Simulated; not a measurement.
Species: neutral actinium. Configuration: [Rn] 6d1 7s2. All-electron calculation, Dirac Kohn-Sham, PBE, spin-unpolarised, spherical densities, point nucleus; open shells fill j = l - 1/2 first. Program: a radial shooting solver on a logarithmic mesh with Libxc functionals.

Normalised radial functions P(r) = r R(r) (large component), r in bohr:

r           5d3/2    7s1/2
0.002045   0.0003   0.0293
0.0024     0.0004   0.0317
0.002817   0.0006   0.0340
0.003305   0.0008   0.0362
0.003879   0.0012   0.0380
0.004552   0.0017   0.0394
0.005342   0.0025   0.0400
0.006268   0.0036   0.0395
0.007356   0.0053   0.0378
0.008633   0.0078   0.0344
0.01013    0.0114   0.0291
0.01198    0.0169   0.0212
0.01406    0.0245   0.0112
0.0165     0.0353  -0.0010
0.01937    0.0505  -0.0148
0.02273    0.0713  -0.0295
0.02667    0.0992  -0.0434
0.0313     0.1357  -0.0545
0.03673    0.1817  -0.0602
0.0431     0.2369  -0.0578
0.05058    0.2990  -0.0453
0.05936    0.3625  -0.0222
0.06965    0.4178   0.0092
0.08174    0.4509   0.0437
0.09669    0.4427   0.0735
0.1135     0.3759   0.0852
0.1332     0.2401   0.0719
0.1563     0.0385   0.0320
0.1834    -0.2047  -0.0264
0.2152    -0.4420  -0.0842
0.2525    -0.6100  -0.1171
0.2963    -0.6460  -0.1052
0.3478    -0.5118  -0.0447
0.4081    -0.2126   0.0464
0.4789     0.1969   0.1321
0.562      0.6262   0.1722
0.6595     0.9757   0.1410
0.7802     1.1736   0.0348
0.9156     1.1735  -0.1012
1.074      1.0198  -0.2188
1.261      0.7800  -0.2703
1.48       0.5270  -0.2303
1.736      0.3132  -0.1032
2.038      0.1621   0.0797
2.391      0.0720   0.2726
2.806      0.0270   0.4317
3.293      0.0084   0.5289
3.864      0.0021   0.5542
4.535      0.0004   0.5118
5.364      0.0001   0.4135
6.295      0.0000   0.2984
7.387      0.0000   0.1913
8.669      0.0000   0.1080
10.17      0.0000   0.0525
11.94      0.0000   0.0216
14.01      0.0000   0.0074

5d3/2: eigenvalue -83.194 eV, 2 radial nodes at r = 0.160, 0.445 bohr, <r> = 0.945 bohr, 90 % of the charge inside 1.38 bohr. 7s1/2: eigenvalue -3.897 eV, 6 radial nodes at r = 0.0163, 0.0667, 0.171, 0.377, 0.814, 1.91 bohr, <r> = 4.36 bohr, 90 % of the charge inside 6.35 bohr.

Cost: the run behind this took 0.16 s on one thread (processor not recorded).
